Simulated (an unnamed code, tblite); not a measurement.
Cost and result up the ladder for the cluster Si₃C₅ (the lowest singlet isomer of a short search) (8 atoms). Charge 0, multiplicity 1. Geometry: PBE-D4/def2-SVP.

| atom | x (Å) | y (Å) | z (Å) |
| --- | --- | --- | --- |
| Si1 | 2.0432 | 1.5861 | 0.2274 |
| Si2 | 0.2841 | -0.6639 | 2.4941 |
| Si3 | -1.8087 | -0.7166 | -2.1150 |
| C4 | 0.6890 | 0.2729 | 0.8057 |
| C5 | 0.6935 | 0.7755 | -0.5834 |
| C6 | -1.0705 | -0.7247 | -0.4149 |
| C7 | -0.3895 | 0.1462 | -1.2924 |
| C8 | -0.4411 | -0.6755 | 0.8785 |

The unnamed code on 4 threads of Arm Neoverse V1 on a shared host; xTB runs through tblite. Times are rough, summed over both states, and most runs start from the orbitals of an earlier one. PBE0-D4/def2-TZVP serves as the yardstick here, not as an exact answer. Differences are given only for rows in sets of like size (and for xTB, whose basis is part of the method), since another set adds its own error. The other state is a quintet at its own geometry, which has other bonds, so the gap mixes isomer and spin.

The xTB rows come from tblite. LC-ωPBE has ω = 0.4 bohr⁻¹. B3LYP takes the VWN-RPA correlation. Correlated methods freeze 20 core orbitals. The rows differ in basis, and correlated rows in double-zeta sets carry the largest basis error. In CCSD on the charge 0 quintet the largest single amplitude is 0.18, so its Hartree–Fock determinant may place the open shell otherwise than the density functionals do. The structure comes from a short search, and lower isomers may exist.

Run but left out: HF/def2-SVP, HF/def2-TZVP (quintet: a determinant that CCSD turns far, T1 0.050); MP2/def2-SVP, MP2/def2-TZVP (quintet: ⟨S²⟩ 6.28, where a pure state has 6.00).

Correlated methods converge slowly with the basis, most of all in double-zeta sets.

xTB has no spin-polarisation term.

| level | functions | wall time | quintet − singlet (eV) | difference from PBE0-D4/def2-TZVP (eV) | remarks |
| --- | --- | --- | --- | --- | --- |
| GFN1-xTB | 47 | – | 4.72 | 0.78 | – |
| GFN2-xTB | 47 | – | 3.64 | -0.30 | – |
| LDA (SPW92)/def2-TZVP (with forces) | 266 | 6.5 s | 3.98 | 0.04 | – |
| PBE-D4/def2-TZVP | 266 | 11 s | 3.68 | -0.26 | – |
| B3LYP-D4/def2-TZVP | 266 | 21 s | 4.18 | 0.24 | – |
| PBE0-D4/def2-TZVP (with forces) | 266 | 26 s | 3.94 | 0.00 | – |
| r2SCAN-D4/def2-TZVP | 266 | 27 s | 3.56 | -0.38 | – |
| LC-ωPBE/def2-TZVP | 266 | 29 s | 4.38 | 0.45 | – |
| CCSD(T)/def2-SVP | 124 | 53 s | 4.51 | – | large T1 (0.050) (quintet), spin-contaminated (⟨S²⟩ 6.28) (quintet) |
